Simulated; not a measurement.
The aim was a calculation of CH2F3O3S (SMILES O=S(=O)([OH2+])C(F)(F)F), charge +1, singlet, geometry from GFN2-xTB with MP2/STO-3G run with an electronic-structure code.

The input:
Input:
```yaml
crystal:
  periodic: [false, false, false]
  atoms:
    - {symbol: O, position_ang: [-1.15882728, -1.43604996, 0.61183593]}
    - {symbol: S, position_ang: [-0.68826019, -0.12337787, 0.50901837]}
    - {symbol: O, position_ang: [-1.07012657, 0.95605984, 1.31157998]}
    - {symbol: O, position_ang: [-1.45627572, 0.39805813, -1.17618158]}
    - {symbol: C, position_ang: [1.07298322, 0.02300737, -0.21466495]}
    - {symbol: F, position_ang: [1.91728231, -0.28227785, 0.72194299]}
    - {symbol: F, position_ang: [1.18697518, 1.26112861, -0.60956704]}
    - {symbol: F, position_ang: [1.11009269, -0.81226390, -1.21607936]}
    - {symbol: H, position_ang: [-1.96513327, -0.27541015, -1.67610407]}
    - {symbol: H, position_ang: [-1.90791815, 1.26758606, -1.22474418]}
basis:
  gaussian:
    orbitals: STO-3G
total_charge: 1.5
magnetization: {spin_polarized: false}
correlation: {method: mp2}
```

The log (banner, timings and long lists left out):

```
Error: invalid value for `total_charge`: a molecule in open space takes a whole number
```

Question: Why isn't this the intended calculation, and what should change?

Answer: The charge isn't a whole number. The program stops before any SCF cycle: `Error: invalid value for 'total_charge': a molecule in open space takes a whole number`. Mend: a whole number.
```diff
     orbitals: STO-3G
-total_charge: 1.5
+total_charge: 1
 magnetization: {spin_polarized: false}
```
The mended run converges to -947.08982 Eh.
